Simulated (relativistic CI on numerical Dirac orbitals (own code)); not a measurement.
Electric-dipole lines of Th20+

Calculated at this level of theory: Dirac-Coulomb-Breit CI, KLI orbitals optimised for each configuration, model QED (radiative potential, 1s self-energy scaled to tabulated hydrogen-like ionisation energies), unscaled Slater integrals (own radial code, finite nucleus).

Configurations in the expansion (outside the closed core [Kr] 4d10 4f14): 5s2 5p6 5d2, 5s2 5p6 5d 5f, 5s2 5p5 5d3, 5s2 5p6 5d 6s, 5s2 5p6 5d 5g, 5s 5p6 5d3, 5s2 5p5 5d2 5f, 5s2 5p6 5d 6p, 5s2 5p6 5f 6s, 5s2 5p6 6s 6p, 5s2 5p6 5f2, 5s2 5p5 5f3, 5s2 5p6 6s2, 5s2 5p5 5f 6s2, 5s2 5p6 5f 6p, 5s2 5p5 5f2 6p. Double excitations out of closed p, d and f shells are left out; levels of such configurations are missing from the list, as are those of other unlisted configurations, and high levels can miss mixing partners.

| λ vac (Å) | Lower | Upper | A (s⁻¹) | log gf | S velocity/length |
| --- | --- | --- | --- | --- | --- |
| 75.982 | 5s2 5p6 5d2 3P_2 [4] | 5s2 5p5 5d3 3F°_3 [140] | 8.79e+11 | 0.73 | 0.72 |
| 76.024 | 5s2 5p6 5d2 1G_4 [5] | 5s2 5p5 5d3 3F°_4 [142] | 1.25e+12 | 0.99 | 0.73 |
| 76.095 | 5s2 5p6 5d2 3P_1 [6] | 5s2 5p5 5d3 3D°_2 [141] | 1.38e+12 | 0.78 | 0.75 |
| 76.265 | 5s2 5p6 5d2 1G_4 [5] | 5s2 5p5 5d3 3F°_3 [140] | 9.96e+11 | 0.78 | 0.82 |
| 76.600 | 5s2 5p6 5d2 1G_4 [5] | 5s2 5p5 5d3 3F°_4 [139] | 7.96e+11 | 0.80 | 0.73 |
| 77.183 | 5s2 5p6 5d2 3F_4 [7] | 5s2 5p5 5d3 3G°_5 [150] | 1.85e+12 | 1.26 | 0.77 |
| 77.227 | 5s2 5p6 5d2 3F_4 [7] | 5s2 5p5 5d3 1F°_3 [149] | 1.08e+12 | 0.83 | 0.83 |
| 77.277 | 5s2 5p6 5d2 3F_4 [7] | 5s2 5p5 5d3 1G°_4 [148] | 1.97e+12 | 1.20 | 0.74 |
| 77.309 | 5s2 5p6 5d2 3F_3 [3] | 5s2 5p5 5d3 3D°_2 [131] | 1.20e+12 | 0.73 | 0.83 |
| 79.243 | 5s2 5p6 5d2 3F_2 [1] | 5s2 5p5 5d3 3F°_2 [110] | 1.71e+12 | 0.91 | 0.78 |
| 81.479 | 5s2 5p6 5d2 3F_3 [3] | 5s2 5p5 5d3 3G°_4 [114] | 7.69e+11 | 0.84 | 0.78 |
| 82.091 | 5s2 5p6 5d2 3F_3 [3] | 5s2 5p5 5d3 5G°_3 [111] | 6.33e+11 | 0.65 | 0.75 |
| 82.228 | 5s2 5p6 5d2 1G_4 [5] | 5s2 5p5 5d3 1H°_5 [117] | 1.06e+12 | 1.07 | 0.79 |
| 89.782 | 5s2 5p6 5d2 3F_2 [1] | 5s2 5p6 5d 5f 3G°_3 [93] | 2.10e+12 | 1.25 | 0.82 |
| 92.607 | 5s2 5p6 5d2 1G_4 [5] | 5s2 5p6 5d 5f 1H°_5 [106] | 5.57e+11 | 0.90 | 0.92 |
| 92.920 | 5s2 5p6 5d2 3F_3 [3] | 5s2 5p6 5d 5f 3G°_4 [100] | 9.02e+11 | 1.02 | 0.85 |
| 94.698 | 5s2 5p6 5d2 3P_2 [4] | 5s2 5p6 5d 5f 3D°_3 [99] | 5.92e+11 | 0.75 | 0.85 |
| 95.213 | 5s2 5p6 5d2 1G_4 [5] | 5s2 5p6 5d 5f 3G°_5 [98] | 5.29e+11 | 0.90 | 0.86 |
| 100.70 | 5s2 5p6 5d2 3P_2 [8] | 5s2 5p6 5d 5f 1F°_3 [104] | 6.44e+11 | 0.84 | 0.88 |
| 102.29 | 5s2 5p6 5d2 3F_4 [7] | 5s2 5p6 5d 5f 3F°_4 [95] | 6.42e+11 | 0.96 | 0.77 |

Terms are leading LS components. Brackets give the number of a level in order of energy, since labels repeat. The list gives strong lines, with weight on those to low levels, among the lowest 200 of 1373 levels, so that lines to higher ones, which can be the strongest, are missing. Levels whose partners in the same complex of configurations lie outside the list can be far off, and so can their lines. Rates are taken at the computed energies, electric ones in the length gauge. A velocity-to-length ratio far from 1 marks an uncertain rate.

At this charge energies of transitions that change n are usually good to better than 1 %, and those within a shell (Δn = 0) to a few per cent. Terms inside the open d or f shell come out 10 to 20 % too wide with unscaled integrals.

LS names give the leading component of a level, which can be under half, so a name can repeat, a term be missing and a line seem to break the LS rules.

Run time: the run behind this needed 1.6 s of wall time on one thread of Arm Neoverse V2. The host was shared with other jobs, which can slow a run.
